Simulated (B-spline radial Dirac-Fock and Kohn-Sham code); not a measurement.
Method: relaxed Dirac-Fock hole states (ΔSCF) with Breit and QED corrections and a finite nucleus. Computed with a B-spline atomic structure program. Correlation energy is missing from these numbers.

Question: An atom or ion in its tabulated ground configuration has these computed binding energies (the last is its least bound level). Which is it?

```
level  binding energy (eV)
   2s              25574.0
2p3/2              20010.9
3p1/2               6962.4
4d3/2               1891.1
4d5/2               1835.4
4f5/2               1458.1
   5p               1115.2
```

Answer: Cm³³⁺: Z = 96 with 63 electrons, [Kr] 4d10 4f14 5s2 5p1.

Question: An atom or ion in its tabulated ground configuration has these computed binding energies (the last is its least bound level). Which is it?

```
level  binding energy (eV)
    K             136191.2
   L1              32118.0
   L3              26535.7
   M1              12851.0
 M2,3              11709.8
```

Answer: Cm⁸¹⁺: Z = 96 with 15 electrons, [Ne] 3s2 3p3. The hydrogen-like estimate √(E/Ry) = 100.0 for the K level lies 4.0 above Z (screening lowers it, relativity raises it); the outermost level, at 11709.8 eV, fixes the charge.

Question: An atom or ion in its tabulated ground configuration has these computed binding energies (the last is its least bound level). Which is it?

```
level  binding energy (eV)
   1s             104325.9
2p1/2              21059.8
   3s               7637.1
3p1/2               7316.5
3d5/2               5990.0
   4s               3692.4
   4p               3406.6
```

Answer: Fr⁵⁵⁺: Z = 87 with 32 electrons, [Ar] 3d10 4s2 4p2. The hydrogen-like estimate √(E/Ry) = 87.6 for the K level lies 0.6 above Z (screening lowers it, relativity raises it); the outermost level, at 3406.6 eV, fixes the charge.

Question: An atom or ion in its tabulated ground configuration has these computed binding energies (the last is its least bound level). Which is it?

| level | binding energy (eV) |
| --- | --- |
| 1s | 9039.6 |
| 2s | 1161.1 |
| 2p1/2 | 1013.5 |
| 3s | 183.0 |
| 3p1/2 | 135.7 |
| 3p3/2 | 133.0 |
| 3d | 57.09 |

Answer: Cu³⁺: Z = 29 with 26 electrons, [Ar] 3d8. The hydrogen-like estimate √(E/Ry) = 25.8 for the K level lies 3.2 below Z; the outermost level, at 57.09 eV, fixes the charge.

Question: Identify the element and charge state from the binding energies below (tabulated ground configuration; the least bound level is included).

```
level  binding energy (eV)
   2s               6953.5
2p1/2               6553.4
3p3/2               1357.6
   4s                423.1
4d5/2                222.3
   5p                109.3
   4f                105.7
```

Answer: Pr⁷⁺: Z = 59 with 52 electrons, [Kr] 4d10 4f1 5s2 5p3.
